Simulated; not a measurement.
Worked example: C3H7Br + C3H5F → C3H8 + C3H4BrF

Species: C3H7Br (1-bromopropane) `CCCBr`, singlet; C3H5F (allyl fluoride) `C=CCF`, singlet; C3H8 `CCC`, singlet; C3H4BrF `FC/C=C\Br`, singlet. The partners trade Br for H; both sit on C, so the bond types are kept.

Shapes, held fixed at every level: PBE0-D4/def2-TZVP. Flexible molecules stand in one conformer, not always the lowest. Programs: an electronic-structure code. Electronic energies: no zero-point or thermal term.

At CCSD(T)/def2-TZVPP; 1 Eh = 2625.50 kJ/mol:

```
species   energy (Eh)
 C3H7Br  -2691.026243
  C3H5F   -216.815539
   C3H8   -118.915650
C3H4BrF  -2788.923846
```

Q: Work out ΔE of the reaction at this level.

A: 
1. Products less reactants: (-118.915650) + (-2788.923846) − [(-2691.026243) + (-216.815539)] = 0.002286 Eh = +6.0 kJ/mol.

Other levels give -0.6 (PBE-D4/def2-TZVPP) to +13.0 kJ/mol (HF/def2-TZVPP). No measured value is set beside it here. Relativity is left out for Br. Outer-core shells of Br are correlated, in sets that cover them unevenly.

Timing: 23 timed runs behind this (inputs of 9 to 11 atoms) took 1.5 s to 3.4 min of wall time each (median 5.5 s), on 1 to 4 threads of AMD EPYC 9R45 (Zen 5) or Arm Neoverse V2 (where recorded). Some hosts were shared with other jobs. The program was a development build.
